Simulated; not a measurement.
`B[NH][AlH][Cl]` + SiH₄ → BH₃ + `[SiH3][NH][AlH][Cl]` at 500 K and 1 bar (redistribution).

Program: an electronic-structure code. Geometries: PBE0-D4/def2-TZVP. ΔE: electronic, gas phase. CCSD(T)/CBS adds triple-zeta CCSD(T) − MP2 to the extrapolated MP2 energy (def2 sets, frozen cores). This one scheme is used for every species. Each species was taken in one conformer, which may not be the lowest. Close contacts that the SMILES don't draw, and that count in the energies: H···Al 1.99 Å in `B[NH][AlH][Cl]`.

```
              species  CCSD(T)/CBS energy (Eh)  H − E (kJ/mol)  S (J/(mol·K))
     `B[NH][AlH][Cl]`               -783.82691           161.2          368.8
                 SiH₄               -291.46306           102.4          230.9
                  BH₃                -26.55200            86.8          208.8
`[SiH3][NH][AlH][Cl]`              -1048.70845           176.4          414.5
```

H − E and S are ideal-gas, rigid-rotor, harmonic terms from PBE0-D4/def2-TZVP, for one conformer and one mirror image of each species. 1 Eh = 2625.50 kJ/mol, R = 8.31446 J/(mol·K).

Question: By hand: ΔE, ΔH, ΔS and ΔG.

Answer: ΔE = (-26.55200) + (-1048.70845) − (-783.82691) − (-291.46306) = 0.02952 Eh = 77.5 kJ/mol. Δ(H − E) = 86.8 + 176.4 − 161.2 − 102.4 = -0.4, so ΔH = 77.1 kJ/mol. ΔS = 208.8 + 414.5 − 368.8 − 230.9 = 23.6 J/(mol·K). ΔG = 77.1 − 500 × (23.6)/1000 = 65.3 kJ/mol.

Question: By hand: the equilibrium constant, and the temperature at which ΔG would vanish if ΔH and ΔS stayed fixed.

Answer: log₁₀ K = −ΔG/(RT ln 10) = -6.8. ΔG = 0 at ΔH/ΔS = 3267 K, far beyond where these terms or the molecules hold.

ΔH outweighs TΔS. A doubt of 5 kJ/mol in ΔE shifts log₁₀ K by 0.5 here. Other conformers and mirror images would add mixing entropy, several J/(mol·K) or more a flexible species. Modes under 60 cm⁻¹, often nearly free rotors, make the harmonic entropy too high. These are equilibria of isolated gas molecules and say nothing of rates. Largest T1 diagnostic: 0.012 (customary marks: 0.02 for closed shells, 0.045 for open ones).

Wall-clock times of runs on species here (4 to 9 atoms): PBE0-D4/def2-TZVP relaxation (4 runs), 2 to 67 s each; PBE0-D4/def2-TZVP vibrational analysis (4 runs), 3.5 s to 3.2 min each. They ran on 2 threads of Arm Neoverse V1 or Intel Xeon 6975P-C (where recorded). Some hosts were shared, so the times are rough. The program was a development build.
